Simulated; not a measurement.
Reactions of C$_{2}$H$_{8}$AlNO$_{2}$ (`C[N](C)[Al]([OH])[OH]`).

Calculated with an electronic-structure code (gas phase, PBE0-D4/def2-TZVP geometries, no zero-point term in ΔE). CCSD(T)/CBS is the MP2 limit (def2-TZVPP, def2-QZVPP) plus CCSD(T) − MP2 in def2-TZVPP, frozen cores. This one scheme is used for every species. Functionals use def2-TZVPP. Elements past krypton have def2 core potentials. For Br, Ga, Ge, In, Mg outer-core shells are correlated without core-valence functions, which leaves a few kJ/mol of doubt a bond. Scalar relativity is left out up to krypton. One conformer a species, not always the lowest.

| reaction | B2PLYP (kJ/mol) | r2SCAN-D4 (kJ/mol) |
| --- | --- | --- |
| `C[N](C)[Al]([OH])[OH]` + `[MgH][O][SiH3]` → `[OH][Al]([OH])[O][SiH3]` + `C[N](C)[MgH]` | 36 | 39 |
| `C[N](C)[Al]([OH])[OH]` + H₂O → `[OH][Al]([OH])[OH]` + `CNC` | -60 | -55 |
| `C[N](C)[Al]([OH])[OH]` + `[SH][AlH][Br]` → `[CH3][Al]([SH])[Br]` + `C[NH][Al]([OH])[OH]` | -79 | -80 |
| `C[N](C)[Al]([OH])[OH]` + `C[NH][In]([Cl])[Cl]` → `C[NH][Al]([OH])[OH]` + `C[N](C)[In]([Cl])[Cl]` | -3 | -2 |
| `C[N](C)[Al]([OH])[OH]` + `F[SiH2][GeH3]` → `C[SiH](F)[GeH3]` + `C[NH][Al]([OH])[OH]` | -79 | -82 |
| `C[N](C)[Al]([OH])[OH]` + `CO[SiH](N)F` → `CN[SiH](F)OC` + `C[NH][Al]([OH])[OH]` | 10 | 13 |
| `C[N](C)[Al]([OH])[OH]` + `C[CH](C)[GaH2]` → `C[CH](C)[Al]([OH])[OH]` + `C[N](C)[GaH2]` | 13 | 13 |
| `C[N](C)[Al]([OH])[OH]` + `[CH3][AlH][Cl]` → `[CH3][Al]([OH])[OH]` + `C[N](C)[AlH][Cl]` | -17 | -17 |
| `C[N](C)[Al]([OH])[OH]` + `C=C=N` → `C=C=NC` + `C[NH][Al]([OH])[OH]` | -11 | -6 |
| `C[N](C)[Al]([OH])[OH]` + CH₃NH₂ → `C[NH][Al]([OH])[OH]` + `CNC` | -4 | -2 |

(1) Give the CCSD(T)/CBS values in the same order. (An estimate is asked.)

Largest T1 diagnostic: 0.015, for `C[N](C)[GaH2]`.

## Answers

(1) Computed: 40, -51, -79, -5, -81, 11, 16, -16, -8, -2 kJ/mol.

Wall times of runs on species here (3 to 15 atoms): PBE0-D4/def2-TZVPP single point (25 runs), 0.2 to 14 s each on 2 to 4 threads, plus one NVIDIA H100 GPU for 3 of the runs; PBE0-D4/def2-TZVP vibrational analysis (22 runs), 0.8 s to 3 min each on 2 to 4 threads, plus one NVIDIA H100 GPU for 2 of the runs. They ran on various AMD EPYC, Arm Neoverse and Intel Xeon processors (where recorded). Some hosts and some GPUs were shared, and the program was a development build.
